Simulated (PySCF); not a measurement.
Ligands exchanged one at a time, Ge F-OCH3. Isolated molecules, 0 K electronic values unless said otherwise. One relaxed conformer stands for each flexible species; it need not be the lowest. Strings in code marks are SMILES. All members: neutral, multiplicity 1. Level: B3LYP-D3(BJ)/def2-TZVP // B3LYP-D3(BJ)/def2-SVP (PySCF). B3LYP has the VWN-RPA correlation part, as in Gaussian. Delta-SCF ions had no search for a lower state.  The removal energy is E(N − 1 electrons) − E(N electrons) at the parent's geometry; ε(HOMO) is measured against the vacuum level.

```json
[
 {"species": "`C[O][Ge]([O]C)([O]C)[O]C`", "−ε(HOMO) (eV)": "7.81", "vertical ionisation energy (Delta-SCF) (eV)": "9.65"},
 {"species": "`C[O][Ge]([F])([O]C)[O]C`", "−ε(HOMO) (eV)": "8.17", "vertical ionisation energy (Delta-SCF) (eV)": "10.16"},
 {"species": "`C[O][Ge]([F])([F])[O]C` (C–O–Ge–F torsion 170°, F–Ge–O–C torsion 67°)", "−ε(HOMO) (eV)": "8.57", "vertical ionisation energy (Delta-SCF) (eV)": "withheld"},
 {"species": "`C[O][Ge]([F])([F])[F]`", "−ε(HOMO) (eV)": "9.13", "vertical ionisation energy (Delta-SCF) (eV)": "11.81"},
 {"species": "`[F][Ge]([F])([F])[F]`", "−ε(HOMO) (eV)": "12.35", "vertical ionisation energy (Delta-SCF) (eV)": "15.10"}
]
```

Problem. Fit vertical ionisation energy (Delta-SCF) = a + b·x to the 4 complete rows by least squares, with x = −ε(HOMO) in eV. Give a, b and the rms residual, and predict the withheld value.

Solution. Means of the 4 rows: x̄ = 9.365, ȳ = 11.68 eV. Σ(x − x̄)² = 12.811 and Σ(x − x̄)(y − ȳ) = 15.151, so b = 1.183 and a = ȳ − b·x̄ = 0.601 eV. The rms residual is 0.238 eV. At x = 8.57 the line gives 10.74 eV. The run for `C[O][Ge]([F])([F])[O]C` (C–O–Ge–F torsion 170°, F–Ge–O–C torsion 67°) gave 10.75 eV, so the line is off by 0.01 eV, within twice the rms residual.

Codes: PySCF.
